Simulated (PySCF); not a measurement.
# NMR data sheet: C7H14O2Si

```
Formula                               : C7H14O2Si
SMILES                                : C[SiH2][C@H](OC1CC1)C(C)=O
InChI                                 : InChI=1S/C7H14O2Si/c1-5(8)7(10-2)9-6-3-4-6/h6-7H,3-4,10H2,1-2H3/t7-/m0/s1
Point group of the computed structure : C1
Degrees of unsaturation               : 2
Carbon signals                        : 7
Proton signals                        : 10
```

Structure with atom numbers: `[CH3:1][SiH2:2][C@H:3]([O:4][CH:5]1[CH2:6][CH2:7]1)[C:8]([CH3:9])=[O:10]`; H(Xn) means a hydrogen on atom n. Ha(C6), Ha(C7) are cis to O4 on the ring; Ha(Si2) is pro-R; Hb(Si2) is pro-S; Hb(C6), Hb(C7) are trans to O4 on the ring.

- geometry from GFN2-xTB
- NMR shieldings at PBE0/pcSseg-1/GIAO
- code: PySCF
- single conformer, one averaged value for each set of equivalent atoms, no relativistic terms, no solvent model

References, each an isolated molecule treated in the same way: ¹H, ¹³C, ²⁹Si against TMS; H2O for ¹⁷O.

| carbon | δC, type | δH (multiplicity) | HMBC from (2–3 bonds) | span of the C tensor (ppm) |
| --- | --- | --- | --- | --- |
| C1 | -9.2, CH3 | 0.08 (m) | Ha(Si2), Hb(Si2), H(C3) | 10 |
| C3 | 85.5, CH | 3.82 (m) | Ha(Si2), Hb(Si2), H(C5), H(C9), H(C1) | 49 |
| C5 | 58.0, CH | 3.21 (m) | H(C3), Ha(C7), Hb(C7), Ha(C6), Hb(C6) | 132 |
| C6 | 7.1, CH2 | Hb(C6) 0.32 (m); Ha(C6) 0.58 (m) | H(C5), Ha(C7), Hb(C7) | 70 |
| C7 | 8.6, CH2 | Hb(C7) 0.61 (m); Ha(C7) 0.88 (m) | H(C5), Ha(C6), Hb(C6) | 60 |
| C8 | 217.8, C | – | Ha(Si2), Hb(Si2), H(C3), H(C9) | 196 |
| C9 | 30.1, CH3 | 2.36 (s) | H(C3) | 49 |

Other nuclei:
| atoms | nucleus | environment | δ (ppm) | σ (ppm) |
| --- | --- | --- | --- | --- |
| Ha(Si2) | ¹H | hydrogen on a silicon bonded to 2 C | 4.04 | 27.68 |
| Hb(Si2) | ¹H | hydrogen on a silicon bonded to 2 C | 3.97 | 27.75 |
| Si2 | ²⁹Si | silicon bonded to 2 C, 2 H | -33.1 | 382.2 |
| O10 | ¹⁷O | ketone oxygen | 656.1 | -320.0 |
| O4 | ¹⁷O | ether oxygen | 61.4 | 274.7 |

- Carbon types of the structure: 1 × C, 2 × CH, 2 × CH2, 2 × CH3, leaving 2 H on heteroatoms.
- δC 217.8: ketone carbonyl carbon; low-lying n→π* states of the double bond to the heteroatom give a large paramagnetic term (-284 ppm).
- δC 85.5: sp3 CH bonded to O and Si, α to a carbonyl; the inductive effect lowers its shielding.
- δC -9.2: methyl carbon bonded to Si; an electropositive neighbour leaves it electron-rich and shielded.
- δH 3.21, 0.88, 0.61, 0.58, 0.32: hydrogen on a three-membered-ring carbon.
- δH 0.08: hydrogen on a methyl carbon bonded to Si; an electropositive neighbour shields it, as in TMS itself.

Shifts are as computed. Against solution values, carbons near 30 ppm lie about +3 ppm off and those near 130 ppm about +5 ppm. Of 1309 compounds with measured shifts, 239 miss one by over three times the rms of a fit or turn the order of signals round; such compounds aren't used in these exercises. Unscaled 17O shifts of doubly bonded oxygen tend to come out too high, by tens of ppm or more. Experimental scales use liquid or dissolved standards, which lie at an offset from isolated H2O (liquid H2O: subtract about 36 ppm). Multiplicities follow the n + 1 count of equivalent neighbours, as no J values were calculated; m marks all less simple cases, F and P coupling included.

Run time: the PBE0/pcSseg-1 NMR shielding run behind this (24 atoms in its input) needed 1.8 min of wall time on one thread of Arm Neoverse N1, with a peak memory of 1.1 GiB. The host was shared with other jobs, which can slow a run.
